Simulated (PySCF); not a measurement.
Vertical ionisation of several complexes

Computed with PySCF 2.14.0, PBE0, def2-SVP on the ligands and scalar-relativistic core potentials on the metal (def2; Stuttgart 1997 for actinides; CRENBL for Ra), no spin-orbit coupling, vacuum. One electron is taken off at the relaxed geometry; the lower of the one or two spin states computed is given. Charges are Mulliken's.

```tsv
compound	state	point group	M–first ligand (Å)	ionisation energy (eV)	−ε(HOMO) (eV)	state after	change of charge on M (e)	spin on M after (e)
[YBr2]+	singlet	C2v	2.491	15.14	13.04	doublet	0.25	-0.12
[LuH2]+	singlet	C2v	1.847	15.73	13.09	doublet	0.53	0.26
[Y(NCS)2]+	singlet	C2v	2.056	12.71	11.07	doublet	0.19	-0.08
[PbO(OH)]+	singlet	Cs	1.892	16.89	15.00	doublet	0.41	0.02
[Y(SH)2]+	singlet	C2, nearly C2v	2.446	14.21	12.19	doublet	0.31	0.00
```

(1) What follows for compound [TlCl2]+, state singlet, point group D∞h, M–first ligand (Å) 2.300?

One start shape was tried for each compound. Distances are means of the shortest metal–ligand contacts. Open shells may have lower solutions than those found. Ligands: NCS thiocyanate bound by N. Where the spin on M lies well between 0 and 1 the hole is shared, which such functionals overdo.

Results:

(1) ionisation energy (eV): 17.47, −ε(HOMO) (eV): 15.16, state after: doublet, change of charge on M (e): 0.24, spin on M after (e): -0.05.

Cost: 19 timed runs behind this (inputs of 3 to 7 atoms) took 0.8 to 94 s of wall time each (median 7.2 s), on 2 threads of various Arm Neoverse and Intel Xeon processors. The hosts were shared with other jobs, which can slow a run.
